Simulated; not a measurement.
All-electron atom: Np LXIX in [Ar] 3d7. Calculated with a radial shooting solver on a logarithmic mesh with Libxc functionals: scalar-relativistic Kohn-Sham, LB94 model potential, spin-polarised, spherical densities, finite nucleus; open shells are filled with parallel spins first (spin-orbit coupling, left out, can overturn this in heavy ions); Fermi nuclear charge, rms radius 5.7436 fm.

Radial electron density D(r) = 4 pi r^2 rho(r):

```
   r/bohr * D(r) (the largest magnitude, 174, reaches the edge; | marks zero)
 0.001759 |              *
 0.001967 |                *
 0.002183 |                  *
 0.002422 |                    *
 0.002709 |                      *
 0.003006 |                        *
 0.003362 |                           *
 0.003731 |                             *
 0.004173 |                                *
  0.00463 |                                  *
 0.005179 |                                    *
 0.005747 |                                      *
 0.006428 |                                        *
 0.007132 |                                         *
 0.007978 |                                         *
 0.008852 |                                         *
 0.009822 |                                         *
  0.01099 |                                        *
  0.01219 |                                       *
  0.01363 |                                     *
  0.01513 |                                    *
  0.01692 |                                    *
  0.01878 |                                    *
    0.021 |                                     *
   0.0233 |                                       *
  0.02607 |                                           *
  0.02892 |                                              *
  0.03209 |                                                  *
   0.0359 |                                                     *
  0.03983 |                                                      *
  0.04455 |                                                     *
  0.04943 |                                                   *
  0.05529 |                                               *
  0.06135 |                                          *
  0.06862 |                                      *
  0.07614 |                                   *
  0.08517 |                                   *
   0.0945 |                                    *
   0.1057 |                                      *
   0.1173 |                                        *
   0.1301 |                                       *
   0.1456 |                                   *
   0.1615 |                             *
   0.1807 |                     *
   0.2005 |              *
   0.2242 |       *
   0.2488 |   *
   0.2783 | *
   0.3088 |*
   0.3454 *
   0.3832 *
   0.4286 *
   0.4756 *
```

D(r) has 3 maxima, at r = 0.00837, 0.0408, 0.119 bohr, and minima at 0.0173, 0.0818 bohr, inside which lie 1.86, 11.06 electrons.

Cost: the calculation behind this took 0.26 s of wall time on one thread (processor not recorded).
